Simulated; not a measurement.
Isolated molecules relaxed with PBE0-D4/def2-TZVP; ΔE leaves out vibrations. CBS: MP2 limit from def2 TZ/QZ plus the TZ coupled-cluster correction, frozen cores. Functionals use def2-TZVPP. Elements past krypton have def2 core potentials. For In outer-core shells are correlated without core-valence functions, which leaves a few kJ/mol of doubt a bond. One conformer a species, not always the lowest.

Consider the formal exchange of groups at the In–C bond: `N[CH2][InH2]` + `C=C=CF` → `[InH3]` + `C=C=C(F)CN`.

`N[CH2][InH2]`:

Cartesian coordinates in Å:
```
N 0.413 -0.951 -1.039
C -0.596 -0.116 -0.397
In 0.200 0.732 1.434
H 1.253 -0.425 -1.243
H 0.078 -1.325 -1.920
H -1.445 -0.742 -0.106
H -1.008 0.689 -1.025
H 1.914 0.979 1.524
H -0.809 1.159 2.772
```

`C=C=CF`:

Cartesian coordinates in Å:
```
C -0.782 -1.008 -0.372
C -0.012 -0.028 -0.006
C 0.790 0.922 0.372
F 0.463 2.222 0.287
H -0.758 -1.398 -1.386
H -1.480 -1.468 0.322
H 1.779 0.759 0.783
```

`[InH3]`:

Cartesian coordinates in Å:
```
In 0.000 0.000 0.000
H 0.729 -1.285 -0.889
H 0.134 1.623 -0.565
H -0.863 -0.338 1.453
```

`C=C=C(F)CN`:

Cartesian coordinates in Å:
```
C 1.714 1.702 -0.803
C 0.592 1.087 -0.577
C -0.512 0.433 -0.350
F -1.700 1.062 -0.418
C -0.609 -1.015 -0.008
N -1.141 -1.197 1.332
H 2.264 2.193 -0.004
H 2.140 1.755 -1.801
H -1.305 -1.479 -0.715
H 0.380 -1.462 -0.181
H -0.463 -0.909 2.026
H -1.360 -2.170 1.500
```

```tsv
level	ΔE (kcal/mol)
r2SCAN	-4.3
CCSD/def2-TZVPP	-3.7
```

Q: What does CCSD(T)/CBS give? (Estimate.)

A: The calculation gave: -2.5 kcal/mol. The listed levels differ from it by -1.8, -1.2 kcal/mol.

Largest T1 diagnostic among the species: 0.014.

In def2-TZVPP, CCSD(T) changes the Hartree–Fock value by +3.0 kcal/mol (the triples alone add +0.2 kcal/mol) and MP2 changes it by +3.8 kcal/mol. From PBE to PBE0 (25 % exact exchange), in def2-TZVPP and without D4, ΔE moves by −1.1 kcal/mol.

CCSD(T)/CBS has its own doubt, a few kJ/mol and more with outer-core shells, so smaller differences from it don't rank the levels.

Wall-clock times of runs on species here (4 to 12 atoms): PBE0-D4/def2-TZVPP single point (4 runs), 1.1 to 3 s each on 2 to 4 threads; CCSD(T)/def2-TZVPP single point (4 runs), 3.8 s to 5.4 min each on 2 to 4 threads, plus one NVIDIA H100 GPU for one of the runs; PBE0-D4/def2-TZVP relaxation (4 runs), 6.5 to 63 s each on 2 to 4 threads; PBE0-D4/def2-TZVP vibrational analysis (3 runs), 30 to 93 s each on 2 threads. They ran on AMD EPYC 7R13 or Arm Neoverse V1 (where recorded). Some hosts and some GPUs were shared, and the program was a development build.
